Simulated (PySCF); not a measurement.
## Radial density of No⁹²⁺ (nobelium, charge +92)

M06-L, [Ne], closed-shell 1S. Calculation: PySCF 2.14, in an uncontracted even-tempered set (17 s from 87 bohr⁻², ratio 2.2; 10 p from 110 bohr⁻², ratio 2.2; 5 d from 430 bohr⁻², ratio 2.4; 5 f from 650 bohr⁻², ratio 2.4; 4 g from 970 bohr⁻², ratio 2.4); the non-relativistic Hamiltonian (point nucleus).

```tsv
r (bohr)	4πr²ρ (e/bohr)
0.000250	0.5588
0.000421	1.527
0.000708	4.074
0.00119	10.45
0.00200	25.06
0.00337	53.70
0.00567	95.48
0.00954	126.3
0.0160	116.2
0.0270	116.7
0.0454	147.6
0.0763	66.15
0.128	3.713
0.216	0.008021
```

A non-relativistic calculation at this Z misses sizeable relativistic shifts. Spin-orbit coupling, which splits the p, d and f shells strongly at this Z, is absent.
